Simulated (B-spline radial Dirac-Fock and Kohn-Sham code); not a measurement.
# Core and valence levels of Rn²¹⁺

System: the Rn²¹⁺ ion, configuration [Kr] 4d10 4f14 5s2 5p3; nuclear rms radius 5.6915 fm (A = 222).

The run's input, task.json:

```json
{"items": [{
  "Z": 86,
  "q": 21,
  "cfg": [[1, 0, 2], [2, 0, 2], [2, 1, 6], [3, 0, 2], [3, 1, 6], [3, 2, 10], [4, 0, 2], [4, 1, 6], [4, 2, 10], [4, 3, 14], [5, 0, 2], [5, 1, 3]],
  "A": 222,
  "rrms": 5.6915,
  "do": ["binding"]
}]}
```

Run with: `python xray_run.py task.json out`

Method: multi-electron Dirac-Fock with separately optimised hole states, Breit and Lamb-shift corrections added in first order. Computed with a B-spline atomic structure program. Correlation and solid-state effects are left out. Energies are counted from the vacuum level. Subshells whose hole state is unreliable or did not converge are left out.

All terms are in eV, carry their sign (relaxation lowers the binding energy) and add up to the binding energy; ⟨r⟩ is the mean radius of the orbital in the initial state.

| subshell | −ε (Koopmans) | relaxation | Breit | self-energy | vacuum polarisation | binding energy | ⟨r⟩ (bohr) |
| --- | --- | --- | --- | --- | --- | --- | --- |
| K | 99589.3 | -86.91 | -380.05 | -261.12 | 59.33 | 98920.5 | 0.015 |
| L1 | 18702.9 | -47.94 | -45.63 | -40.85 | 8.84 | 18577.4 | 0.062 |
| L2 | 17983.8 | -53.48 | -75.38 | -2.35 | 0.78 | 17853.4 | 0.051 |
| L3 | 15228.2 | -48.39 | -42.32 | -3.58 | -0.28 | 15133.6 | 0.060 |
| M1 | 5032.2 | -23.03 | -8.92 | -9.57 | 2.04 | 4992.8 | 0.162 |
| M2 | 4708.1 | -24.74 | -15.04 | -0.77 | 0.20 | 4667.7 | 0.153 |
| M3 | 4076.5 | -21.84 | -7.90 | -0.93 | -0.08 | ? | 0.170 |
| M4 | 3557.0 | -25.06 | -6.73 | 0.64 | -0.10 | 3525.8 | 0.147 |
| M5 | 3425.8 | -24.19 | -4.45 | 0.30 | -0.09 | 3397.4 | 0.153 |
| N1 | 1603.8 | -6.14 | -2.13 | -2.49 | 0.53 | 1593.6 | 0.355 |
| N3 | 1297.0 | -5.10 | -1.70 | -0.20 | -0.03 | 1290.0 | 0.388 |
| N4 | 1063.4 | -5.27 | -1.22 | 0.18 | -0.03 | 1057.0 | 0.387 |
| N5 | 1032.7 | -4.92 | -0.69 | 0.10 | -0.03 | 1027.1 | 0.398 |
| N6 | 727.6 | -5.41 | -0.14 | 0.15 | -0.02 | 722.2 | 0.391 |
| N7 | 720.2 | -5.21 | 0.10 | 0.12 | -0.02 | 715.1 | 0.396 |
| O1 | 658.5 | -0.61 | -0.60 | -0.67 | 0.14 | 656.7 | 0.721 |
| O2,3 | 574.1 | -0.49 | -0.62 | -0.04 | 0.00 | 573.0 | 0.798 |

Question: Which binding energy belongs in the row of M3?

Answer: 4045.7 eV, the sum of the terms in that row (to rounding).

For the deepest level, K (1s), the Breit terms make up -0.384 % of the binding energy, QED -0.204 % and orbital relaxation -0.088 %.

Going to the tabulated ground configuration of the next ion removes an electron from O2,3 (5p), computed at 573.0 eV. NIST lists 580 ± 30 eV as the ionisation energy of this species (theoretical), +7.03 eV from the computed value, within the stated uncertainty.
